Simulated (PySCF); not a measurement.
Bonding in 3-bromothiophene

Species: 3-bromothiophene, C4H3BrS.
Numbering: `[Br:1][c:2]1[cH:3][cH:4][s:5][cH:6]1` (hydrogens: H7 on C3; H8 on C4; H9 on C6)

Bond orders from the PBE0/pcSseg-2 density (PySCF). Geometry: PBE0-D3(BJ)/def2-TZVP; no solvent, vibrations or thermal averaging. The calculation is non-relativistic, for bromine too.

Question: How far do the computed orders between heavy atoms stray from the drawn ones?

Answer: The largest departure is 0.328, at S5–C6 (drawn aromatic, 1.172), counting aromatic bonds as 1.5. The bonds drawn aromatic range from 1.17 to 1.59.

Question: Give the Mayer order of every bond, beside its length.

Answer: 
```
  bond  drawn as  length (Å)  Mayer order
Br1–C2    single       1.876        1.005
 C2–C3  aromatic       1.417        1.333
 C3–C4  aromatic       1.362        1.577
 C4–S5  aromatic       1.705        1.204
 S5–C6  aromatic       1.705        1.172
 C6–C2  aromatic       1.362        1.593
 C3–H7    single       1.081        1.016
 C4–H8    single       1.079        0.976
 C6–H9    single       1.078        0.981
```

Bonds between the same two heavy elements. C–C: lowest C2–C3 (1.333, 1.417 Å), highest C6–C2 (1.593, 1.362 Å). C–S: lowest S5–C6 (1.172, 1.705 Å), highest C4–S5 (1.204, 1.705 Å).

Question: Sum the orders of all bonds at each heavy atom with more than one neighbour and set the sums beside the valence in the SMILES.

Answer: C2 3.931 (drawn 4), C3 3.926 (drawn 4), C4 3.757 (drawn 4), S5 2.376 (drawn 2), C6 3.746 (drawn 4). Orders between atoms that aren't bonded are not in these sums.

For a closed shell the Mayer order of atoms A and B is Σ (PS)μν (PS)νμ over the basis functions μ on A and ν on B, with P the density and S the overlap matrix.

These values come from a run that also computed NMR shieldings. The run took 41 s wall on Arm Neoverse V1, one thread, on a shared host, and the process peaked at 1.3 GiB of memory.
